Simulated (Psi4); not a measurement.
Psi4 was given this input for BBr3 with one B–Br bond stretched to 1.8 times its relaxed length, kept closed-shell by RHF:
```
memory 2 GB

molecule mol {
0 1
  B     0.018083   -0.019782   -0.037610
  Br   -1.507311   -1.111182   -0.137553
  Br    0.021015    3.015892   -1.525994
  Br    1.485016   -0.552696    1.007416
}

set basis sto-3g
set reference rhf
set stability_analysis check
set scf_type pk

energy('scf')
print_variables()
```

### Question
What does this run give for the nuclear repulsion energy, total energy, dipole moment?

### Answer

```json
{
 "nuclear_repulsion_energy": "606.2621 Eh",
 "total_energy": "-7658.2480 Eh",
 "dipole_moment": "5.24 D"
}
```
